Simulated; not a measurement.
The same substitution along the group F, Cl, Br.

Isolated molecules relaxed with PBE0-D4/def2-TZVP; ΔE leaves out vibrations. CBS: MP2 limit from def2 TZ/QZ plus the TZ coupled-cluster correction, frozen cores. Functionals use def2-TZVPP. B3LYP here is the variant with VWN-RPA as its local correlation; programs differ in this. For Br, Se outer-core shells are correlated without core-valence functions, which leaves a few kJ/mol of doubt a bond. Scalar relativity is left out up to krypton. One conformer a species, not always the lowest.

| reaction | r2SCAN-D4 (kJ/mol) | MP2/CBS(def2) (kJ/mol) | CCSD/CBS(def2) (kJ/mol) | B3LYP-D4 (kJ/mol) | CCSD(T)/CBS(def2) (kJ/mol) |
| --- | --- | --- | --- | --- | --- |
| `CCCCF` + `B[SeH]` → `B[Se]CC` + `CCF` | -5 | -9 | -2 | -7 | -5 |
| `CCCCCl` + `B[SeH]` → `B[Se]CC` + `CCCl` | -4 | -7 | -1 | -5 | -3 |
| `CCCCBr` + `B[SeH]` → `B[Se]CC` + `CCBr` | -4 | -6 | -1 | -5 | -2 |

Largest T1 diagnostic: 0.013, for `B[SeH]`.

Wall-clock times of runs on species here: PBE0-D4/def2-TZVP vibrational analysis (7 runs), 30 s to 3.5 min each. They ran on 2 to 4 threads of various AMD EPYC, Arm Neoverse and Intel Xeon processors (where recorded), plus one NVIDIA H100 GPU for one of the runs. Some shared hosts and GPUs; development build.
